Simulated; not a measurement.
Q: Charge is removed step by step from the 3d5/2 level of the krypton ion Kr+, starting from [Ar] 3d(3/2: 4, 5/2: 6) 4s2 4p5. Calculated with a radial shooting solver on a logarithmic mesh with Libxc functionals: Dirac Kohn-Sham, PBE, spin-unpolarised, spherical densities, finite nucleus; open shells fill j = l - 1/2 first; Fermi nuclear charge, rms radius 4.1884 fm. At the starting occupation the eigenvalue is -92.673 eV. Estimate the energy to remove one whole electron from this level, the eigenvalue at the end, and how far E(n) bends from a straight line.

A: Delta-SCF 106.21 eV; final eigenvalue -120.20 eV; the deviation from the straight line is -3.442 eV at 0.5 electron removed, the largest on the grid computed. Slater's transition state (half an electron removed) gives 106.09 eV. Integrating minus the eigenvalue over the occupation (Janak's theorem) gives 106.21 eV. The mean slope of the eigenvalue, de/dn, is 27.5 eV per electron.

Run times: 5 timed runs behind this needed 0.09 s of wall time each, on one thread (processor not recorded).
